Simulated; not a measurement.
Reactions of BrH$_{2}$MgN (`[NH2][Mg][Br]`).

Calculated with an electronic-structure code (gas phase, PBE0-D4/def2-TZVP geometries, no zero-point term in ΔE). CBS: MP2 limit from def2 TZ/QZ plus the TZ coupled-cluster correction, frozen cores. This one scheme is used for every species. Functionals use def2-TZVPP. For Br, Ge, Mg outer-core shells are correlated without core-valence functions, which leaves a few kJ/mol of doubt a bond. Scalar relativity is left out up to krypton. One conformer a species, not always the lowest.

```
                                                                               reaction  CCSD(T)/def2-SVP (kJ/mol)  PBE0-D4 (kJ/mol)  CCSD(T)/CBS(def2) (kJ/mol)
          `[NH2][Mg][Br]` + `[SiH3][O][Mg][Cl]` → `[Cl][Mg][Br]` + `[NH2][Mg][O][SiH3]`                          4                 2                           3
                                        `[NH2][Mg][Br]` + `CC` → `C[CH2][Mg][Br]` + NH₃                         93                81                          84
                              `[NH2][Mg][Br]` + `C[Si]Cl` → `[NH2][Mg][Cl]` + `C[Si]Br`                          4                 8                           7
                    `[NH2][Mg][Br]` + `[OH][Ge][Br]` → `[Br][Mg][Br]` + `[NH2][Ge][OH]`                        -77               -66                         -69
                        `[NH2][Mg][Br]` + `CN(C)[Si]O` → `C[N](C)[Mg][NH2]` + `O[Si]Br`                        133               134                         132
                                         `[NH2][Mg][Br]` + NH₃ → `[NH2][Mg][NH2]` + HBr                        155               161                         156
                                `[NH2][Mg][Br]` + `C[Si]S` → `[CH3][Mg][Br]` + `N[Si]S`                        -32               -42                         -40
`[NH2][Mg][Br]` + `[SiH3][N]([SiH3])[GeH]` → `[NH2][Mg][N]([SiH3])[SiH3]` + `[GeH][Br]`                         76                64                          65
              `[NH2][Mg][Br]` + `C[CH](C)[Ge][F]` → `[F][Mg][Br]` + `C[CH](C)[Ge][NH2]`                        -94               -78                         -81
```

Largest T1 diagnostic: 0.014, for `[SiH3][N]([SiH3])[GeH]`.

Wall times of runs on species here (2 to 14 atoms): PBE0-D4/def2-TZVPP single point (27 runs), 0.46 to 23 s each on 2 to 8 threads; CCSD(T)/def2-SVP single point (27 runs), 0.45 to 29 s each on 2 to 8 threads; CCSD(T)/def2-TZVPP single point (27 runs), 0.89 s to 5.3 min each on 2 to 8 threads, plus one NVIDIA H100 GPU for one of the runs; PBE0-D4/def2-TZVP vibrational analysis (27 runs), 3.5 s to 4.4 min each on 2 to 8 threads, plus one NVIDIA H100 GPU for one of the runs. They ran on various AMD EPYC, Arm Neoverse and Intel Xeon processors (where recorded). Some hosts and some GPUs were shared, so the times are rough. The program was a development build.
